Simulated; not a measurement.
Q: Isoelectronic series with 5 electrons, each ion in its NIST ground configuration. Method: Dirac Kohn-Sham, PBE, spin-unpolarised, spherical densities, finite nucleus; open shells fill j = l - 1/2 first; Fermi nuclear charge, rms radius of each element as measured or else 0.836 A^(1/3) + 0.57 fm; computed with a radial shooting solver on a logarithmic mesh with Libxc functionals. Total energies (hartree) and mean radii <r> (bohr) (* marks an orbital that is empty in some or all of the ions):

ion     configuration  E (hartree)   2p3/2*    2p1/2    2s1/2
Hf67+    [He] 2s2 2p1   -7551.0284  0.07007  0.06301  0.07664
Ir72+    [He] 2s2 2p1   -8767.1011  0.06512  0.05749  0.07025
Pb77+    [He] 2s2 2p1  -10106.6234  0.06078  0.05255  0.06455
Fr82+    [He] 2s2 2p1  -11581.7221  0.05693  0.04808  0.05941
Bk92+    [He] 2s2 2p1  -15004.9358  0.05041  0.04022  0.05043
No97+    [He] 2s2 2p1  -16995.9947  0.04762  0.03669  0.04644
Bh102+   [He] 2s2 2p1  -19212.6940  0.04508  0.03336  0.04271

Estimate the row of U87+ ([He] 2s2 2p1).

A: E (hartree) -13207.7487; 2p3/2* 0.05350; 2p1/2 0.04399; 2s1/2 0.05474.

Cost: 8 timed runs behind this needed 0.04 s of wall time each, on one thread (processor not recorded).
